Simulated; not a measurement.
Abstraction of Cl: Si2H3Cl3 + GeH2Cl → Si2H3Cl2 + GeH2Cl2

Species: Si2H3Cl3 `Cl[SiH2][SiH](Cl)Cl`, singlet; GeH2Cl `[Cl][GeH2]`, doublet; Si2H3Cl2 `Cl[SiH][SiH2]Cl`, doublet; GeH2Cl2 `[Cl][GeH2][Cl]`, singlet. A radical takes Cl: the energy is the difference in strength between the Si–Cl bond broken and the Ge–Cl bond made.

Shapes, held fixed at every level: PBE0-D4/def2-TZVP. Flexible molecules stand in one conformer, not always the lowest. Programs: an electronic-structure code. The zero-point and thermal change to 298 K, harmonic and unscaled (PBE0-D4/def2-TZVP), is +0.8 kJ/mol.

```csv
level,kind,ΔH(298 K) (kJ/mol),less CCSD(T)/def2-TZVPP,core time (sum over the molecules)
MP2/def2-TZVPP,perturbation theory,+40.0,+3.4,–
HF/def2-SVP,Hartree–Fock,+30.8,-5.8,–
SPW92/def2-TZVPP,LDA,+40.1,+3.5,12 s
PBE-D4/def2-TZVPP,GGA,+38.9,+2.3,22 s
B3LYP-D4/def2-TZVPP,global hybrid,+43.0,+6.4,39 s
wB97X-V/def2-TZVPP,range-separated hybrid,+41.1,+4.5,73 s
B2PLYP/def2-TZVPP,double hybrid,+39.9,+3.3,42 s
CCSD(T)/def2-TZVPP,coupled cluster or CI,+36.6,0.0,6.6 min
```

The highest level, CCSD(T)/def2-TZVPP, gives ΔH(298 K) = +36.6 kJ/mol; the levels span +30.8 to +43.0. The column of differences is taken from that level and isn't an error. No measured value is set beside it here. Open shells run unrestricted. Relativity is left out for Ge. Outer-core shells of Ge are correlated, in sets that cover them unevenly. Core time is wall time times threads, on shared x86 and Arm servers, and rough.

Time and hardware: 32 timed runs behind this (inputs of 4 to 8 atoms) took 0.8 to 85 s of wall time each (median 3.4 s), on 2 to 4 threads of Intel Xeon Platinum 8581C (where recorded). Of these: PBE-D4/def2-TZVPP single point (4 runs), 1.6 to 2.9 s each; PBE0-D4/def2-TZVP vibrational analysis (4 runs), 29 to 85 s each. This isn't a like-for-like benchmark. Some hosts were shared with other jobs. The program was a development build.
